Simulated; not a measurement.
Basis-set extrapolation for CH₃AlOS (PBE0-D4/def2-TZVP geometry, frozen core). Multiplicity 1, RHF reference.

|  | def2-TZVPP | def2-QZVPP |
| --- | --- | --- |
| HF | -754.042866 | -754.066546 |
| MP2 correlation | -0.643172 | -0.693584 |
| CCSD(T) correlation | -0.704694 | not run |

Energies in hartree. Use E(X) = E(∞) + A·exp(−7.88·√X) for Hartree–Fock and E(X) = E(∞) + B·X^(−2.97) for correlation, with X = 3 and 4, and add CCSD(T) minus MP2 of the smaller set to the MP2 limit.

Task: What is the CCSD(T) energy at the basis-set limit?

Result: HF limit: -754.066546 + (-0.023680) × 0.13774 = -754.06981. MP2 limit: -0.693584 + (-0.050412) × 0.74074 = -0.73093. Higher-order term: -0.704694 − (-0.643172) = -0.06152. Total: -754.86226 hartree, 301.1 kJ/mol below CCSD(T)/def2-TZVPP.

Wall times of runs on this molecule (7 atoms): PBE0-D4/def2-TZVPP single point, 1.4 s; PBE0-D4/def2-TZVP vibrational analysis, 51 s. They ran on 2 threads of Intel Xeon 6975P-C. The hosts were shared, so the times are rough. The program was a development build.
